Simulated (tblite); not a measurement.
Compound: C4H9F3N2Si.
SMILES with atom numbers: `[CH3:1]/[C:2](=[CH:3]/[C:4]([F:5])([F:6])[F:7])[SiH:8]([NH2:9])[NH2:10]` (hydrogens: H11, H12, H13 on C1; H14 on C3; H15 on Si8; H16, H17 on N9; H18, H19 on N10)

Computed geometry: GFN2-xTB, gas phase.

What internal coordinates does the optimisation give?

| bond | length (bohr) |
| --- | --- |
| C1–C2 | 2.823 |
| C2=C3 | 2.510 |
| C3–C4 | 2.811 |
| C4–F5, C4–F6, C4–F7 | 2.548 |
| C2–Si8 | 3.618 |
| Si8–N9, Si8–N10 | 3.260 |
| C1–H11, C1–H12, C1–H13 | 2.056 |
| C3–H14 | 2.046 |
| Si8–H15 | 2.755 |
| N9–H16 and 3 like bonds | 1.903 |

Bonds in one row agree within 0.02 bohr and their mean is given. A selection of angles:
| angle | degrees |
| --- | --- |
| C2–C1–H11 | 112.0 |
| C2–C1–H12 | 109.3 |
| H11–C1–H12 | 109.0 |
| H12–C1–H13 | 107.1 |
| C1–C2–C3 | 119.2 |
| C1–C2–Si8 | 115.7 |
| C3–C2–Si8 | 125.0 |
| C2–C3–C4 | 124.2 |
| C2–C3–H14 | 122.8 |
| C4–C3–H14 | 113.0 |
| C3–C4–F5 | 111.8 |
| C3–C4–F6 | 113.7 |
| F5–C4–F6 | 105.7 |
| C2–Si8–N9 | 102.3 |
| C2–Si8–N10 | 113.4 |
| C2–Si8–H15 | 113.2 |
| N9–Si8–N10 | 104.3 |
| N9–Si8–H15 | 118.1 |
| N10–Si8–H15 | 105.5 |
| Si8–N9–H16 | 116.2 |
| Si8–N9–H17 | 117.6 |
| H16–N9–H17 | 109.2 |
| Si8–N10–H18 | 118.6 |
| H19–N10–Si8 | 119.1 |

Dihedral angles: C1–C2–C3–C4 179° (antiperiplanar); C2–C3–C4–F5 -179° (antiperiplanar); C1–C2–Si8–N9 44° (synclinal). The mirror-image conformer, all signs reversed, is as good.

The 3 C–C bonds span 1.328 Å (C2=C3, drawn double) to 1.494 Å (C1–C2, drawn single), a spread of 0.166 Å. N9 (silicon-bound nitrogen) is pyramidal (angles 117.6°, 116.2° and 109.2°, sum 343.0°, 0.28 Å off the plane of its three neighbours). Si8 (SiH silicon) is distorted tetrahedral (angles from 102.3° to 118.1°). Of the pairs four or more bonds apart, F7···Si8 is among the closest relative to their van der Waals radii: 3.24 Å, 91 % of the sum of Bondi's values.

Point group: C1 (no symmetry element, even within 0.4 Å). GFN2-xTB frequencies show an imaginary mode (29i cm⁻¹), so the point is no minimum at that level. Torsions: C1–C2–Si8–N9 44°, C2–Si8–N9–H -167° and 61°, C2–Si8–N10–H -69° and 70°.

Wall time of the runs with 19 atoms in the input: GFN2-xTB harmonic vibrations run, 1.4 s; GFN2-xTB geometry optimisation, 2.2 s. They ran on one thread of Arm Neoverse N1. The times give a sense of scale, and aren't a controlled comparison. The hosts were shared with other jobs.
